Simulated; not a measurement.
Bk+, configuration [Xe] 4f14 5d10 5f9 6s1.5 6p6 7s1 6f0.5 (fractional occupations, a model configuration). Calculated with a radial shooting solver on a logarithmic mesh with Libxc functionals: scalar-relativistic Kohn-Sham, PBE, spin-polarised, spherical densities, finite nucleus; open shells are filled with parallel spins first (spin-orbit coupling, left out, can overturn this in heavy ions); Fermi nuclear charge, rms radius 5.82 fm (estimated from 0.836 A^(1/3) + 0.57 fm).

Normalised radial functions P(r) = r R(r), r in bohr:

r	7s down	6d up	6f up
0.003524	0.0492	0.0003	0.0000
0.00501	0.0501	0.0006	0.0000
0.007067	0.0441	0.0015	0.0000
0.01005	0.0272	0.0037	0.0000
0.01418	-0.0017	0.0086	0.0000
0.02016	-0.0400	0.0192	0.0001
0.02866	-0.0708	0.0400	0.0004
0.04043	-0.0654	0.0735	0.0012
0.05748	-0.0024	0.1154	0.0033
0.08108	0.0831	0.1359	0.0078
0.1153	0.0896	0.0843	0.0159
0.1639	-0.0441	-0.0600	0.0255
0.2312	-0.1438	-0.1839	0.0283
0.3288	0.0076	-0.1030	0.0139
0.4675	0.2020	0.1687	-0.0175
0.6595	0.0359	0.2883	-0.0464
0.9377	-0.2868	0.0283	-0.0518
1.323	-0.2129	-0.3910	-0.0303
1.881	0.2496	-0.6468	0.0108
2.674	0.6103	-0.6149	0.0699
3.772	0.5649	-0.4032	0.1510
5.364	0.2622	-0.1690	0.2515
7.627	0.0587	-0.0392	0.3386
10.76	0.0046	-0.0047	0.3253
15.3	0.0001	-0.0002	0.1586
21.58	0.0000	0.0000	0.0343
30.68	0.0000	0.0000	0.0021

7s down (empty): eigenvalue -10.577 eV, 6 radial nodes at r = 0.0139, 0.0580, 0.149, 0.325, 0.683, 1.58 bohr, <r> = 3.40 bohr, 90 % of the charge inside 4.86 bohr. 6d up (empty): eigenvalue -9.955 eV, 3 radial nodes at r = 0.144, 0.380, 0.961 bohr, <r> = 2.70 bohr, 90 % of the charge inside 4.13 bohr. 6f up: eigenvalue -2.136 eV, 2 radial nodes at r = 0.390, 1.74 bohr, <r> = 9.60 bohr, 90 % of the charge inside 13.9 bohr.

Run time: the calculation behind this took 0.49 s (wall time) on one thread (processor not recorded).
